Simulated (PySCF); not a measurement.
## Finite-field polarisability of La⁺ (lanthanum, charge +1)

[Xe] 5d2, high-spin 3F determinant. Calculation: PySCF 2.14, in ANO-RCC-VTZP (8s7p5d3f2g1h, 104 functions); scalar relativity by spin-free X2C-1e. Frozen: [Kr] 4d10. Energy changes in a uniform field (μhartree):

```
axis  F (au)        HF       MP2      CCSD   CCSD(T)
   x   0.002   -95.455   -91.010   -88.919   -88.831
   x   0.004  -385.215  -368.497  -358.767  -358.626
   y   0.002   -95.455   -91.010   -88.919   -88.831
   y   0.004  -385.215  -368.496  -358.767  -358.626
   z   0.002   -96.181   -91.948   -89.553   -89.504
   z   0.004  -397.354  -384.173  -369.299  -369.817
```

**Question.** Derive α along x at CCSD(T) from the two fields.

**Answer.** With ΔE = −αF²/2 − γF⁴/24, α = −(16 ΔE(F) − ΔE(2F))/(6F²) = 44.28 bohr³.

**Question.** And the mean polarisability at each level?

**Answer.** HF 47.58, MP2 45.31, CCSD 44.33, CCSD(T) 44.27 bohr³.

Spin-orbit coupling, absent here, splits the open shell strongly.

The basis has no added diffuse functions, which lowers α.

Timing: the PySCF run behind this took 3.3 min (wall time) on 2 threads of Arm Neoverse V1. The host was shared with other jobs. Work shared with other runs, such as the integrals, isn't counted.
